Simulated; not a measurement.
Results at the PBE0-D4/def2-TZVP geometry: HOMO energy (ωB97M-V/def2-TZVPP) -8.95 eV; size of the dipole moment (PBE/def2-TZVPP) 2.78 D; size of the dipole moment (ωB97M-V/def2-TZVPP) 2.56 D.

Each molecule was computed in one conformer, which needn't be the lowest.

(1) Which molecule gave them?
A. `[SH][SnH3]`
B. `C[NH][SnH]([F])[O]C`
C. `C[O][Sn]([F])([F])[O]C`
D. `C[N](C)[Sn]([Cl])([Cl])[N](C)C`

## Answers

(1) D. The others give `C[O][Sn]([F])([F])[O]C`: -10.99, 2.63, 2.65; `[SH][SnH3]`: -9.45, 1.41, 1.51; `C[NH][SnH]([F])[O]C`: -9.38, 2.83, 2.94.

Wall times of runs on species here: PBE0-D4/def2-TZVP vibrational analysis (2 runs), 25 s to 1.8 min each. They ran on 2 threads of AMD EPYC 7R13 (where recorded), plus one NVIDIA H100 GPU for one of the runs. Some shared hosts and GPUs; development build.
